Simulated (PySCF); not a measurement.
# NQR parameters of cis-PtH2(CNMe)2 ([H][Pt]([H])(<-[C-]#[N+]C)<-[C-]#[N+]C, C$_{4}$H$_{8}$N$_{2}$Pt)

Geometry (Å), atoms numbered from 1 in this order:
```xyz
15

Pt    1.2058    1.2279   -0.0159
H     2.8091    1.3787   -0.0408
H     1.3221    2.8332   -0.0394
C    -0.7616    1.4250    0.0042
N    -1.9129    1.6354    0.0088
C    -3.2775    1.9614    0.0140
H    -3.4078    3.0538   -0.0112
H    -3.7600    1.5695    0.9217
H    -3.7770    1.5267   -0.8645
C     1.4434   -0.7358    0.0031
N     1.6783   -1.8823    0.0084
C     2.0297   -3.2406    0.0130
H     3.1216   -3.3512   -0.0650
H     1.5612   -3.7590   -0.8371
H     1.6926   -3.7187    0.9449
```

[PySCF integrals, density fitting: field gradients with picture change; PBE0/pcSseg-1 (x2c-TZVPall-2c with s functions decontracted on Pt), two-component X2C with spin–orbit coupling (screened-nuclear two-electron part), isolated molecule, Gaussian nuclear model, structure from PBE0-D3(BJ)/def2-SVP]

Quadrupole moments (barn): 14N 0.02044.

Question: Give Vzz, the asymmetry η and eQq/h.

Answer: 
```
nucleus   atoms  Vzz (au)     η  eQq/h (MHz)
    14N  N5/N11     0.280  0.30         1.34
```

Question: What do the heavy atoms' gradients become without picture change?

Answer: 
```tsv
atoms	with picture change	without
Pt1	7.856	10.586
```

Vzz in au. Without picture change the untransformed operator acts on decoupled orbitals, whose amplitude near the nucleus is too large.

Cost: the PySCF run behind this (15 atoms in its input) took 7.1 min of wall time on one thread of Arm Neoverse V2, with a peak memory of 1.9 GiB. The host was shared with other jobs.
